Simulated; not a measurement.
Reaction (ligand exchange at the Al–S bond): `C[CH2][Al]([OH])[SH]` + H–F → `C[CH2][Al]([OH])[F]` + H₂S

Computed with an electronic-structure code on PBE0-D4/def2-TZVP structures; ΔE is electronic, products minus reactants. CCSD(T)/CBS is the MP2 limit (def2-TZVPP, def2-QZVPP) plus CCSD(T) − MP2 in def2-TZVPP, frozen cores. This one scheme is used for every species. Functionals use def2-TZVPP. HSE06 is defined as in plane-wave codes. Each species was taken in one conformer, which may not be the lowest.

`C[CH2][Al]([OH])[SH]`:

Cartesian coordinates in Å:
```
C 1.689 -0.632 -0.521
C 0.857 -0.169 0.675
Al -0.969 0.354 0.255
O -2.008 0.857 1.495
S -1.646 0.277 -1.832
H 2.705 -0.910 -0.227
H 1.775 0.150 -1.281
H 1.244 -1.501 -1.012
H 0.813 -0.954 1.440
H 1.340 0.681 1.173
H -2.916 1.132 1.385
H -2.884 0.715 -1.549
```

H–F:

Z-matrix (Å, degrees):
```
F
H 1 0.920
```

`C[CH2][Al]([OH])[F]`:

Cartesian coordinates in Å:
```
C 0.109 0.827 -1.287
C 0.010 0.897 0.237
Al -0.102 -0.810 1.152
O -0.078 -2.260 0.285
F -0.222 -0.877 2.800
H -0.755 0.324 -1.725
H 0.171 1.824 -1.733
H 0.992 0.269 -1.609
H -0.862 1.492 0.539
H 0.867 1.440 0.654
H -0.130 -3.125 0.688
```

H₂S:

```xyz
3

S     0.077    0.529    0.313
H     0.852   -0.544    0.097
H    -0.929    0.015   -0.409
```

(1) Is it downhill or uphill in electronic energy at CCSD(T)/CBS, and by how much? (An estimate is asked.)

(2) What do these levels give: r2SCAN-D4, B97M-V, HSE06-D4, BHLYP-D4, PBE-QIDH, HSE06, LC-ωPBE, CCSD/def2-SVP, HF/def2-TZVPP, MP2/def2-TZVPP, CCSD(T)/def2-TZVPP, HF/CBS(def2)? (An estimate is asked.)

Largest T1 diagnostic among the species: 0.011.

Results:

(1) The calculation gave: Downhill: ΔE = -17.4 kcal/mol.

(2) The calculation gave: r2SCAN-D4 -18.0, B97M-V -19.1, HSE06-D4 -15.7, BHLYP-D4 -19.2, PBE-QIDH -16.8, HSE06 -16.7, LC-ωPBE -18.7, CCSD/def2-SVP -21.6, HF/def2-TZVPP -21.3, MP2/def2-TZVPP -17.3, CCSD(T)/def2-TZVPP -18.0, HF/CBS(def2) -22.0 kcal/mol.

In def2-TZVPP, CCSD(T) changes the Hartree–Fock value by +3.3 kcal/mol (the triples alone add +0.8 kcal/mol) and MP2 changes it by +4.0 kcal/mol. The D4 term adds +1.8 kcal/mol with B3LYP and +1.0 kcal/mol with PBE0; it sums over pairs of atoms, weighted by their polarisabilities, and B3LYP, whose exchange is more repulsive, gets the larger term. Leaving LDA and LC-ωPBE aside and taking each functional with its dispersion term where it has one, the values, not all of them listed here, spread over 4.8 kcal/mol, from CAM-B3LYP-D4 to HSE06-D4. LDA lies +0.8 kcal/mol from PBE without D4.

B3LYP here is the variant with VWN-RPA as its local correlation; programs differ in this.

Wall-clock times of runs on species here (2 to 12 atoms): PBE0-D4/def2-TZVPP single point (4 runs), 0.15 to 3.4 s each on 2 to 4 threads, plus one NVIDIA H100 GPU for one of the runs; CCSD(T)/def2-SVP single point (4 runs), 0.15 to 8 s each on 2 to 4 threads; LC-wPBE/def2-TZVPP single point, 3.7 s on one NVIDIA H100 GPU, with 2 threads; PBE0-D4/def2-TZVP vibrational analysis (4 runs), 1.2 s to 1.8 min each on 2 to 4 threads, plus one NVIDIA H100 GPU for one of the runs. They ran on AMD EPYC 7R13 or Arm Neoverse V2 (where recorded). Some hosts and some GPUs were shared with other jobs. The program was a development build.
